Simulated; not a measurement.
Results of a calculation; reference values are marked as such.
Species: Cf4+. Configuration: [Rn] 5f8. Level of theory: Dirac Kohn-Sham, PBEsol, spin-unpolarised, spherical densities, finite nucleus; open shells fill j = l - 1/2 first; Fermi nuclear charge, rms radius 5.84 fm (estimated from 0.836 A^(1/3) + 0.57 fm) (a radial shooting solver on a logarithmic mesh with Libxc functionals).

Normalised radial functions P(r) = r R(r) (large component), r in bohr:

r           6p1/2    5f7/2
0.001421   0.0225   0.0000
0.001895   0.0292   0.0000
0.002548   0.0385   0.0000
0.003425   0.0511   0.0000
0.004568   0.0674   0.0000
0.006142   0.0895   0.0000
0.008192   0.1163   0.0001
0.01101    0.1482   0.0003
0.01469    0.1786   0.0007
0.01975    0.1979   0.0021
0.02634    0.1869   0.0055
0.03541    0.1219   0.0145
0.04723   -0.0046   0.0350
0.06351   -0.1694   0.0801
0.0847    -0.2708   0.1622
0.1139    -0.1866   0.2941
0.1531     0.1062   0.4488
0.2042     0.3626   0.5391
0.2745     0.2461   0.4429
0.3662    -0.2345   0.0939
0.4923    -0.5533  -0.4361
0.6566    -0.2102  -0.8777
0.8828     0.5491  -1.0321
1.177      0.9959  -0.8862
1.583      0.8717  -0.5902
2.111      0.4682  -0.3108
2.839      0.1471  -0.1178
3.786      0.0261  -0.0307
5.09       0.0020  -0.0043

6p1/2: eigenvalue -76.644 eV, 4 radial nodes at r = 0.0468, 0.139, 0.322, 0.716 bohr, <r> = 1.40 bohr, 90 % of the charge inside 2.00 bohr. 5f7/2: eigenvalue -47.514 eV, 1 radial node at r = 0.387 bohr, <r> = 1.10 bohr, 90 % of the charge inside 1.72 bohr.

Timing: the calculation behind this took 0.26 s on one thread (processor not recorded).
